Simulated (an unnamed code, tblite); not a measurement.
Cost and result up the ladder for Cu(CO)Me (C2H3CuO) (7 atoms). Total charge 0; singlet. Geometry: PBE-D4/def2-SVP.

```xyz
7

Cu   -0.1256    0.2797   -0.5011
C    -0.5942    1.1532   -2.0284
O    -0.9150    1.7059   -2.9828
C     0.3354   -0.6384    1.1197
H    -0.3497   -0.3660    1.9515
H     1.3686   -0.3931    1.4477
H     0.2806   -1.7413    0.9934
```

The unnamed code on 4 threads of Arm Neoverse V1 on a shared host; xTB runs through tblite. Times are rough, summed over both states, and most runs start from the orbitals of an earlier one. PBE0-D4/def2-TZVP serves as the yardstick here, not as an exact answer. The other state is a doublet.

The xTB rows come from tblite.

Raw xTB energies of ions are shifted by several eV.

```csv
level,functions,vertical IE (eV),difference from PBE0-D4/def2-TZVP (eV)
PBE-D4/def2-TZVP,156,8.90,0.21
GFN2-xTB,24,13.02,4.33
GFN1-xTB,27,13.85,5.16
PBE0-D4/def2-TZVP (with forces),156,8.69,0.00
r2SCAN-D4/def2-TZVP,156,8.78,0.09
```

**Question.** Estimate how long each takes.

**Answer.** PBE-D4/def2-TZVP 3.1 s; PBE0-D4/def2-TZVP (with forces) 4.8 s; r2SCAN-D4/def2-TZVP 6.6 s. On shared hardware such times vary by a factor of up to 3.
